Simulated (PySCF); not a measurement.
The potential of point charges around `C/C=N\[Si@H](N)OCC`

Species: `C/C=N\[Si@H](N)OCC`. Coordinates (GFN2-xTB, Å) and charges (e) from the PBE0/pcSseg-1 density (PySCF):

```json
{"atom": "C1", "x": "3.198", "y": "-0.965", "z": "-0.983", "Mulliken": "-0.2746", "IAO": "-0.4659", "Hirshfeld": "-0.1184", "ESP-fitted": "-0.5000"}
{"atom": "C2", "x": "2.261", "y": "-1.101", "z": "0.174", "Mulliken": "+0.0716", "IAO": "+0.0903", "Hirshfeld": "+0.0753", "ESP-fitted": "+0.6536"}
{"atom": "N3", "x": "1.222", "y": "-0.453", "z": "0.405", "Mulliken": "-0.5762", "IAO": "-0.5612", "Hirshfeld": "-0.2444", "ESP-fitted": "-0.7464"}
{"atom": "Si4", "x": "0.324", "y": "0.799", "z": "-0.371", "Mulliken": "+1.0568", "IAO": "+1.3001", "Hirshfeld": "+0.4376", "ESP-fitted": "+0.9612"}
{"atom": "N5", "x": "0.431", "y": "2.066", "z": "0.800", "Mulliken": "-0.6306", "IAO": "-0.8624", "Hirshfeld": "-0.3255", "ESP-fitted": "-1.0516"}
{"atom": "O6", "x": "-1.211", "y": "0.325", "z": "-0.581", "Mulliken": "-0.6317", "IAO": "-0.6469", "Hirshfeld": "-0.2237", "ESP-fitted": "-0.4915"}
{"atom": "C7", "x": "-2.081", "y": "-0.207", "z": "0.378", "Mulliken": "+0.0299", "IAO": "-0.0368", "Hirshfeld": "+0.0103", "ESP-fitted": "+0.4238"}
{"atom": "C8", "x": "-3.477", "y": "-0.335", "z": "-0.216", "Mulliken": "-0.2724", "IAO": "-0.4240", "Hirshfeld": "-0.1247", "ESP-fitted": "-0.4519"}
{"atom": "H9", "x": "3.280", "y": "-1.920", "z": "-1.499", "Mulliken": "+0.1361", "IAO": "+0.1629", "Hirshfeld": "+0.0561", "ESP-fitted": "+0.1222"}
{"atom": "H10", "x": "2.849", "y": "-0.202", "z": "-1.672", "Mulliken": "+0.1303", "IAO": "+0.1533", "Hirshfeld": "+0.0466", "ESP-fitted": "+0.1484"}
{"atom": "H11", "x": "4.188", "y": "-0.702", "z": "-0.613", "Mulliken": "+0.1333", "IAO": "+0.1606", "Hirshfeld": "+0.0541", "ESP-fitted": "+0.1238"}
{"atom": "H12", "x": "2.548", "y": "-1.869", "z": "0.899", "Mulliken": "+0.0908", "IAO": "+0.1249", "Hirshfeld": "+0.0403", "ESP-fitted": "-0.0585"}
{"atom": "H13", "x": "0.592", "y": "1.167", "z": "-1.762", "Mulliken": "-0.1739", "IAO": "-0.2000", "Hirshfeld": "-0.1028", "ESP-fitted": "-0.2151"}
{"atom": "H14", "x": "-0.205", "y": "2.840", "z": "0.698", "Mulliken": "+0.1858", "IAO": "+0.2598", "Hirshfeld": "+0.1139", "ESP-fitted": "+0.3815"}
{"atom": "H15", "x": "1.339", "y": "2.406", "z": "1.069", "Mulliken": "+0.1848", "IAO": "+0.2629", "Hirshfeld": "+0.1138", "ESP-fitted": "+0.3973"}
{"atom": "H16", "x": "-1.712", "y": "-1.189", "z": "0.694", "Mulliken": "+0.1081", "IAO": "+0.1291", "Hirshfeld": "+0.0343", "ESP-fitted": "-0.0222"}
{"atom": "H17", "x": "-2.102", "y": "0.445", "z": "1.258", "Mulliken": "+0.1031", "IAO": "+0.1248", "Hirshfeld": "+0.0350", "ESP-fitted": "-0.0072"}
{"atom": "H18", "x": "-3.449", "y": "-0.976", "z": "-1.093", "Mulliken": "+0.1144", "IAO": "+0.1453", "Hirshfeld": "+0.0401", "ESP-fitted": "+0.1164"}
{"atom": "H19", "x": "-4.156", "y": "-0.762", "z": "0.518", "Mulliken": "+0.1038", "IAO": "+0.1405", "Hirshfeld": "+0.0434", "ESP-fitted": "+0.0996"}
{"atom": "H20", "x": "-3.845", "y": "0.643", "z": "-0.516", "Mulliken": "+0.1107", "IAO": "+0.1429", "Hirshfeld": "+0.0387", "ESP-fitted": "+0.1167"}
```

Points outside the species (Å): A (-4.0, -4.9, -1.7); B (8.6, -1.9, 1.8); C (-8.5, -0.7, 3.2); D (-0.6, -4.0, 0.7); E (5.4, -1.4, 3.0).

Q: Find the potential V = 14.3996 V·Å × Σ q/r of each set of charges at these points.

A: In volts:

| point | nearest atom | distance (Å) | Mulliken | IAO | Hirshfeld | ESP-fitted |
| --- | --- | --- | --- | --- | --- | --- |
| A | H18 | 4.01 | -0.045 | -0.084 | -0.052 | -0.074 |
| B | H11 | 5.17 | +0.109 | +0.103 | +0.073 | +0.105 |
| C | H19 | 5.11 | +0.012 | -0.019 | -0.022 | -0.033 |
| D | H16 | 3.02 | -0.212 | -0.167 | -0.079 | -0.151 |
| E | H12 | 3.57 | +0.062 | +0.096 | +0.089 | +0.129 |

Q: How far are the other sets from the ESP-fitted one at these points?

A: Root-mean-square difference: IAO 0.018 V, Hirshfeld 0.041 V, Mulliken 0.047 V. The ESP scheme is a least-squares fit of atom-centred charges to the potential on four shells outside the van der Waals surface, with the total charge fixed.

Q: What energy would a point charge of +2 e have at D in the field of the ESP charges, leaving out polarisation?

A: -0.303 eV = -29.2 kJ/mol, an attraction.

Isolated species at its GFN2-xTB geometry (one conformer only).

The run behind these numbers computed NMR shieldings as well. The run took 32 s on Arm Neoverse V2, one thread, no GPU, shared host, and the process peaked at 0.97 GiB of memory.

Conformer computed: `[CH3:1]/[CH:2]=[N:3]\[Si@H:4]([NH2:5])[O:6][CH2:7][CH3:8]`: C2–N3–Si4–N5 -118°, N3–Si4–O6–C7 51°, Si4–O6–C7–C8 172°, H–N5–Si4–N3 -165°, H–N5–Si4–N3 59°.
